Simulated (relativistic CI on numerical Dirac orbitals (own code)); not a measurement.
Radial Dirac CI calculation of P IV.

Command:

```sh
python run_levels.py task.json out
```

Input:

```
atom P  Z=15  charge=3  electrons=12
nucleus A=31  rms_radius_fm=3.1889
hamiltonian dirac-coulomb  breit=on  qed=on  c_scale=2
orbitals kli  potential=per-configuration
slater_scale 1
correlation none
mixing on
grid step=0.0125 r_max=25.7
scf mixing=0.4 start=green max_iterations=150 tolerance=2e-08 node_fill=0.05
configurations
  [Ne] 3s2
  [Ne] 3s 3p
  [Ne] 3p2
  [Ne] 3s 3d
  [Ne] 3d2
end
```

Output:

```
SCF 1: [Ne] 3s2
 iter      energy (Ha)   residual   last orbital (Ha)
    1      -334.665757   1.54e+00     -2.64807
    2      -337.830275   7.30e-01     -2.18701
    3      -338.764760   4.69e-02     -1.84314
    4      -338.768038   2.96e-02     -1.84798
    5      -338.769807   9.29e-04     -1.82717
    6      -338.769805   2.62e-04     -1.82785
    7      -338.769803   2.53e-05     -1.82785
    8      -338.769803   1.15e-06     -1.82784
    9      -338.769803   5.46e-07     -1.82784
   10      -338.769803   3.98e-09     -1.82784
SCF 2: [Ne] 3s 3p
 iter      energy (Ha)   residual   last orbital (Ha)
    1      -334.277129   1.54e+00     -2.24897
    2      -337.515027   7.19e-01     -1.80918
    3      -338.445120   4.68e-02     -1.51471
    4      -338.449065   2.27e-02     -1.52060
    5      -338.450197   9.16e-04     -1.50512
    6      -338.450197   2.87e-04     -1.50597
    7      -338.450199   1.47e-05     -1.50602
    8      -338.450199   8.36e-06     -1.50602
    9      -338.450199   2.78e-07     -1.50602
   10      -338.450199   7.83e-09     -1.50602
SCF 3: [Ne] 3p2
 iter      energy (Ha)   residual   last orbital (Ha)
    1      -333.765427   1.56e+00     -2.24897
    2      -337.097737   7.19e-01     -1.79408
    3      -338.028554   4.81e-02     -1.49800
    4      -338.032132   1.95e-02     -1.50521
    5      -338.032969   5.74e-04     -1.49152
    6      -338.032969   3.28e-04     -1.49233
    7      -338.032974   1.87e-05     -1.49244
    8      -338.032974   1.67e-06     -1.49244
    9      -338.032974   6.51e-07     -1.49244
   10      -338.032974   9.89e-09     -1.49244
SCF 4: [Ne] 3s 3d
 iter      energy (Ha)   residual   last orbital (Ha)
    1      -333.688458   1.54e+00     -1.54517
    2      -337.017779   7.12e-01     -1.18979
    3      -337.928107   4.47e-02     -1.00306
    4      -337.931307   2.04e-02     -1.00251
    5      -337.932094   6.67e-04     -0.99191
    6      -337.932091   7.37e-05     -0.99233
    7      -337.932090   4.18e-05     -0.99233
    8      -337.932091   9.08e-07     -0.99232
    9      -337.932091   5.44e-07     -0.99232
   10      -337.932091   7.31e-09     -0.99232
SCF 5: [Ne] 3d2
 iter      energy (Ha)   residual   last orbital (Ha)
    1      -332.661871   1.55e+00     -1.54517
    2      -336.159267   6.90e-01     -1.18790
    3      -337.037483   3.74e-02     -1.02380
    4      -337.039157   1.56e-02     -1.02971
    5      -337.039485   6.07e-04     -1.02803
    6      -337.039494   9.23e-05     -1.02811
    7      -337.039497   3.90e-05     -1.02816
    8      -337.039497   4.08e-07     -1.02819
    9      -337.039497   1.30e-07     -1.02819
   10      -337.039497   3.93e-09     -1.02819
orbital energies (Ha): 1s -78.0167  2s -8.0561  2p1/2 -6.2584  2p3/2 -6.2500  3s -1.8278
configuration averages (Ha): Dirac-Coulomb, Breit, QED
  3s2                           -338.769803    0.017342    0.042123
  3s 3p                         -338.450199    0.017333    0.041949
  3p2                           -338.032974    0.017325    0.041770
  3s 3d                         -337.932091    0.017273    0.041962
  3d2                           -337.039497    0.017203    0.041789
levels: no., configuration, term, J, E (cm-1), weight
   1 3s2                    1S   0                0.0  0.96
   2 3s 3p                  3P*  0            67244.3  1.00
   3 3s 3p                  3P*  1            67300.9  1.00
   4 3s 3p                  3P*  2            67415.7  1.00
   5 3s 3p                  1P*  1           117410.4  1.00
   6 3p2                    1D   2           155013.8  0.71
   7 3p2                    3P   0           162859.3  0.99
   8 3p2                    3P   1           162916.0  0.99
   9 3p2                    3P   2           163027.8  0.99
  10 3s 3d                  3D   3           188940.8  1.00
  11 3s 3d                  3D   2           188941.7  1.00
  12 3s 3d                  3D   1           188942.6  1.00
  13 3p2                    1S   0           196459.4  0.91
  14 3s 3d                  1D   2           226439.1  0.70
lowest total energy -338.754845 Ha
end: converged
```

Against the reference input this run has: speed of light × 2. The reference run ends at -339.335051 Ha with Breit and QED terms. With a changed speed of light or nuclear radius the levels are not those of the real ion, and the QED model is not rescaled.

With so few configurations and no correlation, terms lie too far apart (by 10 to 50 % or more near neutrality), their order can be wrong, and levels of other configurations are missing.
